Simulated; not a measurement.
Species: neutral copernicium. Configuration: [Rn] 5f14 6d10 7s2 (a chosen configuration; the ground configuration is not known). All-electron calculation, scalar-relativistic Kohn-Sham, PBE, spin-polarised, spherical densities, finite nucleus; Fermi nuclear charge, rms radius 6.07 fm (estimated from 0.836 A^(1/3) + 0.57 fm). Program: a radial shooting solver on a logarithmic mesh with Libxc functionals.

Normalised radial functions P(r) = r R(r), r in bohr:

```
   r/bohr * 6p, o 6d (the largest magnitude, 1.12, reaches the edge; | marks zero, & curves that meet)
0.0006111                             &
0.0008349                             &
 0.001141                             &
 0.001546                             &
 0.002112                             &
 0.002885                             o*
 0.003941                             o*
 0.005385                             o *
 0.007356                             o  *
  0.01005                             o   *
  0.01362                             o    *
  0.01861                             |o    *
  0.02542                             | o  *
  0.03473                             |  o*
  0.04744                            *|   o
  0.06481                       *     |    o
  0.08855                      *      |   o
     0.12                           * o
   0.1639                        o    |       *
    0.224                       o     |        *
    0.306                          *  o
    0.418              *              |        o
   0.5711                        *    |       o
   0.7802                         o   |                *
    1.057            o                |                          *
    1.445        o                    |                   *
    1.973             o               |       *
    2.696                   o         | *
    3.683                         o   *
    5.032                            o*
    6.874                             &
```

6p: eigenvalue -61.140 eV, 4 radial nodes at r = 0.0453, 0.128, 0.287, 0.615 bohr, <r> = 1.17 bohr, 90 % of the charge inside 1.66 bohr. 6d: eigenvalue -8.090 eV, 3 radial nodes at r = 0.118, 0.302, 0.709 bohr, <r> = 1.75 bohr, 90 % of the charge inside 2.69 bohr.

Time and hardware: the run behind this needed 0.36 s (wall time) on one thread (processor not recorded).
